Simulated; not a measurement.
Kinetic energies: the exact non-interacting value of the Kohn-Sham orbitals and orbital-free approximations, in hartree. Species: Lu+ [Xe] 4f14 6s2; Se+ [Ar] 3d10 4s2 4p3; Hs2+ [Rn] 5f14 6d5 7s1. All-electron calculation, non-relativistic Kohn-Sham, LDA (Slater exchange, Perdew-Wang correlation), spin-polarised, spherical densities, point nucleus. Program: a radial shooting solver on a logarithmic mesh with Libxc functionals. Every spin shell is full or empty, so the densities are truly spherical. Functionals are evaluated on that one density, not self-consistently.

| functional | Lu+ | Se+ | Hs2+ |
|---|---|---|---|
| exact | 13842.7 | 2395.63 | 37537.5 |
| Thomas-Fermi | 13169 | 2251.4 | 35969 |
| von Weizsacker | 5104.5 | 1131.2 | 12001 |
| TF + vW | 18274 | 3382.7 | 47971 |
| TF + vW/9 | 13737 | 2377.1 | 37303 |
| TF + vW/5 | 14190 | 2477.7 | 38370 |
| LC94 | 13836 | 2395.4 | 37553 |
| APBEK | 13840 | 2397.3 | 37558 |
| revAPBEK | 13860 | 2402.6 | 37602 |
| Thakkar | 13731 | 2383.5 | 37218 |
| Pearson | 13713 | 2368.4 | 37257 |
| LKT | 16139 | 2928.1 | 42874 |
| DePristo-Kress | 13807 | 2392.8 | 37463 |
| Ernzerhof | 13768 | 2385.6 | 37370 |

Run times: 3 timed runs behind this took 0.17 to 0.32 s of wall time each, on one thread (processor not recorded).
